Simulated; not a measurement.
Results of a calculation; reference values are marked as such.
All-electron atom: the thorium ion Th2+ in [Rn] 5f1 6d1. Code: a radial shooting solver on a logarithmic mesh with Libxc functionals. Model: scalar-relativistic Kohn-Sham, r2SCAN, spin-polarised, spherical densities, finite nucleus; open shells are filled with parallel spins first (spin-orbit coupling, left out, can overturn this in heavy ions); meta-GGA in the generalised Kohn-Sham scheme; Fermi nuclear charge, rms radius 5.7848 fm. Some entries of the table are withheld. Estimate them.

orbital,occ.,eigenvalue (hartree),<r> (bohr),r(max) (bohr)
1s down,1,-4044.089,0.01410,0.008451
1s up,1,-4044.089,0.01410,0.008451
2s up,1,-751.5033,0.05922,0.04994
2s down,1,-751.5025,0.05922,0.04994
2p up,3,-629.2363,0.05487,0.04242
2p down,3,-629.2358,0.05487,0.04242
3s up,1,-189.1067,0.1526,0.1411
3s down,1,-189.1032,0.1526,0.1411
3p up,3,-154.8367,0.1564,0.1433
3p down,3,-154.8329,0.1564,0.1433
3d up,5,-123.9371,0.1423,0.1172
3d down,5,-123.9339,0.1423,0.1172
4s up,1,-48.08313,0.3317,0.3149
4s down,1,-48.08087,0.3317,0.3149
4p up,3,-36.83501,0.3561,0.3353
4p down,3,-36.83340,0.3561,0.3353
4d up,5,-25.08221,0.3705,0.3389
4d down,5,-25.08026,0.3705,0.3389
4f up,7,-12.52009,0.3704,0.2970
4f down,7,-12.51651,0.3704,0.2970
5s up,1,-10.86770,0.6999,0.6612
5s down,1,-10.85498,0.6995,0.6608
5p up,3,-7.45267,0.7867,0.7330
5p down,3,-7.43507,0.7861,0.7326
5d up,5,-3.72768,0.9329,0.8345
5d down,5,-3.70425,0.9319,0.8339
6s up,1,(1),1.562,1.428
6s down,1,(2),1.560,1.427
6p up,3,-1.28580,1.902,1.701
6p down,3,-1.24882,1.891,1.694
6d up,1,-0.51135,2.832,2.385
5f up,1,-0.50020,1.662,1.173
5f down,0,-0.45726,1.614,1.164
6d down,0,-0.44696,2.794,2.328

Answer. 
(1) 6s up eigenvalue (hartree): -2.10101
(2) 6s down eigenvalue (hartree): -2.07145

The calculation behind this took 0.38 s on one thread (processor not recorded).
